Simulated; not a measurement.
Species: Po+. Configuration: [Hg] 6p3. Calculated with a radial shooting solver on a logarithmic mesh with Libxc functionals: scalar-relativistic Kohn-Sham, exchange-only LDA, spin-polarised, spherical densities, finite nucleus; open shells are filled with parallel spins first (spin-orbit coupling, left out, can overturn this in heavy ions); Fermi nuclear charge, rms radius 5.5628 fm.

Radial electron density D(r) = 4 pi r^2 rho(r):

| r (bohr) | D(r) (e/bohr) | spin D(r) |
|---|---|---|
| 0.002352 | 42.68 | -0.000284 |
| 0.002738 | 50.82 | -0.000308 |
| 0.003187 | 59.87 | -0.000314 |
| 0.003711 | 69.64 | -0.000286 |
| 0.00432 | 79.85 | -0.000202 |
| 0.005029 | 90.05 | -0.0000235 |
| 0.005854 | 99.64 | 0.000300 |
| 0.006815 | 107.9 | 0.000841 |
| 0.007934 | 114.1 | 0.00170 |
| 0.009237 | 117.6 | 0.00300 |
| 0.01075 | 118.0 | 0.00489 |
| 0.01252 | 115.5 | 0.00752 |
| 0.01457 | 111.2 | 0.0110 |
| 0.01697 | 106.7 | 0.0154 |
| 0.01975 | 104.5 | 0.0205 |
| 0.02299 | 107.0 | 0.0257 |
| 0.02677 | 115.3 | 0.0300 |
| 0.03116 | 129.0 | 0.0321 |
| 0.03628 | 144.5 | 0.0302 |
| 0.04223 | 156.7 | 0.0232 |
| 0.04916 | 160.4 | 0.0117 |
| 0.05724 | 153.6 | -0.00103 |
| 0.06663 | 140.1 | -0.00885 |
| 0.07819 | 128.0 | -0.00444 |
| 0.09103 | 127.0 | 0.0140 |
| 0.106 | 137.2 | 0.0386 |
| 0.1234 | 149.1 | 0.0530 |
| 0.1436 | 149.1 | 0.0432 |
| 0.1672 | 131.4 | 0.0148 |
| 0.1946 | 105.3 | -0.00338 |
| 0.2266 | 88.40 | 0.0177 |
| 0.2638 | 89.54 | 0.0692 |
| 0.3071 | 99.84 | 0.0990 |
| 0.3575 | 101.9 | 0.0663 |
| 0.4162 | 87.54 | 0.00565 |
| 0.4845 | 63.86 | 0.00835 |
| 0.5641 | 43.64 | 0.116 |
| 0.6567 | 32.98 | 0.243 |
| 0.7645 | 28.91 | 0.247 |
| 0.89 | 25.72 | 0.0948 |
| 1.036 | 20.81 | -0.0658 |
| 1.206 | 15.05 | -0.0165 |
| 1.404 | 10.16 | 0.334 |
| 1.635 | 6.827 | 0.867 |
| 1.903 | 4.751 | 1.34 |
| 2.215 | 3.367 | 1.54 |
| 2.579 | 2.302 | 1.41 |
| 3.002 | 1.439 | 1.06 |
| 3.495 | 0.7889 | 0.654 |
| 4.069 | 0.3666 | 0.327 |
| 4.737 | 0.1397 | 0.131 |
| 5.515 | 0.04231 | 0.0408 |
| 6.42 | 0.009827 | 0.00964 |
| 7.474 | 0.001686 | 0.00167 |
| 8.701 | 0.0002045 | 0.000204 |

D(r) has 4 maxima, at r = 0.0102, 0.0480, 0.134, 0.338 bohr, and minima at 0.0199, 0.0854, 0.242 bohr, inside which lie 1.87, 10.96, 30.11 electrons.

Cost: the calculation behind this took 2.7 s on one thread (processor not recorded).
